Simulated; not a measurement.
Results of a calculation; reference values are marked as such.
Task: These are the eigenvalues of the occupied orbitals of an atom or ion with whole-number occupations (eV). Code: a radial shooting solver on a logarithmic mesh with Libxc functionals. Model: scalar-relativistic Kohn-Sham, r2SCAN, spin-polarised, spherical densities, finite nucleus; meta-GGA in the generalised Kohn-Sham scheme; Fermi nuclear charge, rms radius of each element as measured or else 0.836 A^(1/3) + 0.57 fm.

| orbital | eigenvalue |
|---|---|
| 1s up | -104753.0 |
| 1s down | -104738.8 |
| 2s up | -23858.76 |
| 2s down | -23853.48 |
| 2p up | -21156.52 |
| 2p down | -21145.56 |
| 3s up | -9515.026 |
| 3s down | -9481.138 |
| 3p up | -8725.787 |
| 3p down | -8691.792 |

Which element is it, and in what charge state? The configuration may be excited. Open shells, if any, are filled with parallel spins first.

Result: Z = 86, radon, charge +70: Rn70+ in [Ne] 3s2 3p4. The list shows which subshells hold electrons but not how many an open one holds; the 1s level, -3849.6 hartree, gives Z - s = 87.7 by -(Z - s)^2/2, which with screening and relativity narrows Z to a few neighbours, and the depths of the outer levels then fix element, charge and occupations together.

The run behind this took 0.1 s of wall time on one thread (processor not recorded).
